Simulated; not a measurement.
Problem. Calculated with a radial shooting solver on a logarithmic mesh with Libxc functionals: scalar-relativistic Kohn-Sham, exchange-only LDA, spin-polarised, spherical densities, finite nucleus; open shells are filled with parallel spins first (spin-orbit coupling, left out, can overturn this in heavy ions); Fermi nuclear charge, rms radius of each element as measured or else 0.836 A^(1/3) + 0.57 fm. Response by self-consistent Sternheimer equations with the Hartree and adiabatic exchange-only LDA kernel, the relativistic mass of each level held fixed and spin-orbit coupling left out. For heavy and open-shell atoms this level of theory can miss by tens of per cent. Rank Bk+, Re, Gd+, Bi+, Mn+, Ne (NIST ground configurations) by static dipole polarisability, largest first.

Solution. Re 70.36, Gd+ 69.04, Bk+ 55.50, Bi+ 29.15, Mn+ 27.05, Ne 3.267 bohr^3.

Timing: 6 timed runs behind this took 0.24 to 2.1 s of wall time each (median 1.6 s), on one thread (processor not recorded).
